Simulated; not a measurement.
One start relaxed at several levels (unnamed code in def2-TZVP; the program runs unrestricted): [Ga(Me)(NH2)]+, multiplicity 3.

```xyz
8

Ga     0.0160    -0.2578     0.1725
C     -0.2954     1.3550    -0.9892
H     -1.0952     1.9098    -0.5628
H     -0.4698     1.0054    -2.0369
H      0.6376     1.9884    -0.9796
N      0.5859    -1.6416     1.3014
H      0.5844    -2.5801     0.9073
H      0.0364    -1.7791     2.1872
```
Charge +1, spin multiplicity 3.

Bonds are judged by distance (1.2 times the sum of covalent radii, 1.32 for bridging hydrogen, 1.5 where pieces are held stiffly; atoms across a flat four-ring of two O, N, S or halogen bridges, and doubly bridged s-block atoms, are not joined).

The multiplicity alone is fixed; the levels may sit in different spatial states.

```csv
level,first stationary point,lowering from it (kcal/mol),final structure,point group,C–Ga bonds (Å),Ga–N bonds (Å),C–H bonds (Å),lowest mode (cm⁻¹),"rough cost (core-s, shared machine)"
PBE,minimum,0.0,"same bonds, bent, 107°",Cs,2.019,2.222,1.095 to 1.099,74,300
r2SCAN,minimum,0.0,"same bonds, bent, 106°",Cs,1.987,2.167,1.087 to 1.093,83,600
B3LYP (VWN5),minimum,0.0,"same bonds, bent, 106°",Cs,2.038,2.239,1.087 to 1.091,75,500
PBE0,minimum,0.0,"same bonds, bent, 107°",Cs,?,?,?,78,400
```

### Question
Estimate the withheld PBE0 entries.

### Answer

- PBE0, C–Ga bonds (Å): 1.991
- PBE0, Ga–N bonds (Å): 2.181
- PBE0, C–H bonds (Å): 1.088 to 1.092

At the end point <S²> = 2.01.
PBE: At this level the state lies 58.8 kcal/mol above the end found at multiplicity 1.
r2SCAN: At this level the state lies 54.1 kcal/mol above the end found at multiplicity 1.
B3LYP (VWN5): At this level the state lies 54.7 kcal/mol above the end found at multiplicity 1.
PBE0: At this level the state lies 56.7 kcal/mol above the end found at multiplicity 1.
